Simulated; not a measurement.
Reaction (ligand exchange at the Si–N bond): `N/C(O)=N\[SiH3]` + `O[SiH](S)Cl` → `[SiH3]O[SiH](S)Cl` + `N=C(N)O`

Calculated with an electronic-structure code (gas phase, PBE0-D4/def2-TZVP geometries, no zero-point term in ΔE). CBS: MP2 limit from def2 TZ/QZ plus the TZ coupled-cluster correction, frozen cores. Functionals use def2-TZVPP. B3LYP here is the variant with VWN-RPA as its local correlation; programs differ in this. Each species was taken in one conformer, which may not be the lowest.

```csv
level,ΔE (kJ/mol),difference from CCSD(T)/CBS
PBE-D4,-24.6,12.6
r2SCAN-D4,-30.1,7.1
PBE0-D4,-28.1,9.1
B3LYP-D4,-35.9,1.3
ωB97X-V,-34.8,2.4
ωB97M-V,-33.7,3.5
B2PLYP,-35.5,1.7
PBE,-23.5,13.7
r2SCAN,-29.7,7.5
PBE0,-26.8,10.4
B3LYP,-34.2,3.0
HF/def2-TZVPP,-46.4,-9.2
MP2/def2-TZVPP,-35.2,2.0
SCS-MP2/def2-TZVPP,-39.9,-2.7
CCSD/def2-TZVPP,-40.1,-2.9
CCSD(T)/def2-TZVPP,-37.9,-0.7
HF/def2-QZVPP,-48.1,-10.9
MP2/def2-QZVPP,-35.4,1.8
SCS-MP2/def2-QZVPP,-40.0,-2.8
HF/CBS(def2),-48.3,-11.1
MP2/CBS(def2),-34.5,2.7
CCSD/CBS(def2),-39.4,-2.2
CCSD(T)/CBS,-37.2,0
```

Largest T1 diagnostic among the species: 0.013.

From PBE to PBE0 (25 % exact exchange), in def2-TZVPP and without D4, ΔE moves by −3.3 kJ/mol. In def2-TZVPP, CCSD(T) changes the Hartree–Fock value by +8.5 kJ/mol (the triples alone add +2.2 kJ/mol) and MP2 changes it by +11.2 kJ/mol.

CCSD(T)/CBS has its own doubt, a few kJ/mol and more with outer-core shells, so smaller differences from it don't rank the levels.

Wall times of runs on species here (7 to 11 atoms): PBE-D4/def2-TZVPP single point (4 runs), 2.1 to 3.7 s each; r2SCAN-D4/def2-TZVPP single point (4 runs), 3.9 to 7.5 s each; MP2/def2-QZVPP single point (4 runs), 15 to 27 s each; CCSD(T)/def2-TZVPP single point (4 runs), 50 s to 3.5 min each. They ran on 2 to 4 threads of Arm Neoverse V1 or Arm Neoverse V2. The hosts were shared with other jobs. The program was a development build.
